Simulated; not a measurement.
No, configuration [Rn] 5f14 7s2 (the NIST ground configuration).

Method: non-relativistic Kohn-Sham, exchange-only PBE, spin-polarised, spherical densities, point nucleus; relativity is left out, which matters for an element this heavy; computed with a radial shooting solver on a logarithmic mesh with Libxc functionals.

Energy parts (hartree):
| part | energy |
|---|---|
| total | -32787.9717 |
| kinetic | 32787.9717 |
| electron-nucleus | -77847.9656 |
| Hartree | 12782.2048 |
| exchange | -510.1826 |

Orbitals (lengths in bohr, moments of r in powers of bohr):
orbital  occ.  eigenvalue (hartree)   <1/r>      <r^2>
1s          2             -4573.791   101.4  0.0002931
2s          2             -809.6508   24.16   0.004465
2p          6             -786.1044   24.21   0.003269
3s          2             -210.6050   9.603    0.02648
3p          6             -198.8128   9.575    0.02403
3d         10             -176.7746   9.540    0.01800
4s          2             -55.61655   4.441     0.1147
4p          6             -49.96878   4.371     0.1139
4d         10             -39.38251   4.236     0.1102
4f         14             -24.54778   4.036    0.09753
5s          2             -11.96583   2.125     0.4610
5p          6              -9.63572   2.036     0.4946
5d         10              -5.48176   1.839     0.5903
5f         14              -0.53525   1.363      1.150
6s          2              -1.44379  0.8632      2.484
6p          6              -0.82637  0.7516      3.269
7s          2              -0.10321  0.2650      25.04

The highest occupied level is 7s at -2.809 eV. The electron density at the nucleus is 7.686e+05 e/bohr^3. Virial ratio -V/T = 2.00000. The density falls to 0.001 e/bohr^3 at r = 5.36 bohr. Summed over all electrons, <r^2> = 104.3 bohr^2, which gives a Langevin (diamagnetic) susceptibility term of -82.6 x 10^-6 cm^3/mol.

Run time: the calculation behind this needed 0.4 s (wall time) on one thread (processor not recorded).
